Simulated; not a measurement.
Reaction (substitution at a C–Ga bond): `[CH3][Ga]([F])[SH]` + `O[SiH](F)[O][GeH3]` → `CO[SiH](F)[O][GeH3]` + `[F][GaH][SH]`

Isolated molecules relaxed with PBE0-D4/def2-TZVP; ΔE leaves out vibrations. CBS: MP2 limit from def2 TZ/QZ plus the TZ coupled-cluster correction, frozen cores. Functionals use def2-TZVPP. B3LYP here is the variant with VWN-RPA as its local correlation; programs differ in this. HSE06 is defined as in plane-wave codes. For Ga, Ge outer-core shells are correlated without core-valence functions, which leaves a few kJ/mol of doubt a bond. Scalar relativity is left out up to krypton. One conformer a species, not always the lowest.

`[CH3][Ga]([F])[SH]`:

```xyz
8

C     0.489    0.287    1.083
Ga   -0.546   -0.531   -0.348
F    -1.631   -1.855    0.061
S    -0.628   -0.097   -2.494
H    -0.191    0.675    1.843
H     1.115    1.097    0.712
H     1.121   -0.472    1.549
H     0.272    0.896   -2.405
```

`O[SiH](F)[O][GeH3]`:

Cartesian coordinates in Å:
```
O -0.647 1.536 -0.817
Si -0.537 1.005 0.723
F -1.992 0.552 1.197
O 0.490 -0.226 0.754
Ge 0.950 -1.505 -0.405
H -1.389 2.091 -1.061
H -0.100 2.048 1.666
H 1.961 -0.899 -1.387
H -0.316 -1.995 -1.122
H 1.580 -2.607 0.453
```

`CO[SiH](F)[O][GeH3]`:

Z-matrix (Å, degrees):
```
C
O 1 1.411
H 1 1.095 2 111.3
H 1 1.091 2 108.2 3 119.1
H 1 1.094 2 111.2 3 -121.5
Si 2 1.627 1 125.4 3 61.2
O 6 1.605 2 108.0 1 172.6
F 6 1.595 2 108.4 1 52.6
H 6 1.473 2 112.7 1 -64.6
Ge 7 1.786 6 133.3 2 -23.6
H 10 1.535 7 108.7 6 -45.6
H 10 1.534 7 107.9 6 75.6
H 10 1.533 7 104.8 6 -165.2
```

`[F][GaH][SH]`:

Z-matrix (Å, degrees):
```
Ga
F 1 1.756
S 1 2.183 2 113.1
H 1 1.547 2 118.7 3 180.0
H 3 1.345 1 92.1 2 -0.0
```

```json
{"level": "LDA (SPW92)", "ΔE (kcal/mol)": "22.0", "difference from CCSD(T)/CBS": "-2.3"}
{"level": "PBE-D4", "ΔE (kcal/mol)": "22.3", "difference from CCSD(T)/CBS": "-2.0"}
{"level": "r2SCAN-D4", "ΔE (kcal/mol)": "22.6", "difference from CCSD(T)/CBS": "-1.7"}
{"level": "B3LYP-D4", "ΔE (kcal/mol)": "21.3", "difference from CCSD(T)/CBS": "-3.0"}
{"level": "HSE06-D4", "ΔE (kcal/mol)": "22.6", "difference from CCSD(T)/CBS": "-1.7"}
{"level": "PBE", "ΔE (kcal/mol)": "22.5", "difference from CCSD(T)/CBS": "-1.8"}
{"level": "BHLYP", "ΔE (kcal/mol)": "21.1", "difference from CCSD(T)/CBS": "-3.2"}
{"level": "HF/def2-TZVPP", "ΔE (kcal/mol)": "19.1", "difference from CCSD(T)/CBS": "-5.2"}
{"level": "SCS-MP2/def2-TZVPP", "ΔE (kcal/mol)": "23.1", "difference from CCSD(T)/CBS": "-1.2"}
{"level": "CCSD(T)/def2-TZVPP", "ΔE (kcal/mol)": "23.2", "difference from CCSD(T)/CBS": "-1.1"}
{"level": "CCSD(T)/CBS", "ΔE (kcal/mol)": "24.3", "difference from CCSD(T)/CBS": "0"}
```

Largest T1 diagnostic among the species: 0.014.

Leaving LDA and LC-ωPBE aside and taking each functional with its dispersion term where it has one, the values, not all of them listed here, spread over 3.2 kcal/mol, from B97M-V to PBE-QIDH. In def2-TZVPP, CCSD(T) changes the Hartree–Fock value by +4.0 kcal/mol (the triples alone add +0.3 kcal/mol) and MP2 changes it by +6.1 kcal/mol. At CCSD(T), def2-SVP lies −6.1 kcal/mol from the extrapolated value and def2-TZVPP −1.1 kcal/mol.

CCSD(T)/CBS has its own doubt, a few kJ/mol and more with outer-core shells, so smaller differences from it don't rank the levels.

Wall-clock times of runs on species here (5 to 13 atoms): PBE-D4/def2-TZVPP single point (4 runs), 1.8 to 4.8 s each on 2 to 4 threads, plus one NVIDIA H100 GPU for one of the runs; PBE0-D4/def2-TZVPP single point (4 runs), 2.4 to 4.3 s each on 2 to 4 threads, plus one NVIDIA H100 GPU for one of the runs; r2SCAN-D4/def2-TZVPP single point (4 runs), 2.8 to 6 s each on 2 to 4 threads, plus one NVIDIA H100 GPU for one of the runs; CCSD(T)/def2-SVP single point (4 runs), 3.6 to 6.5 s each on 2 to 4 threads, plus one NVIDIA H100 GPU for one of the runs; PBE0-D4/def2-TZVP relaxation (4 runs), 20 to 90 s each on 2 to 4 threads, plus one NVIDIA H100 GPU for one of the runs; PBE0-D4/def2-TZVP vibrational analysis (4 runs), 77 s to 1.9 min each on 2 to 4 threads, plus one NVIDIA H100 GPU for one of the runs. They ran on Arm Neoverse V1 or Intel Xeon Platinum 8581C (where recorded). Some hosts and some GPUs were shared, so the times are rough. The program was a development build.
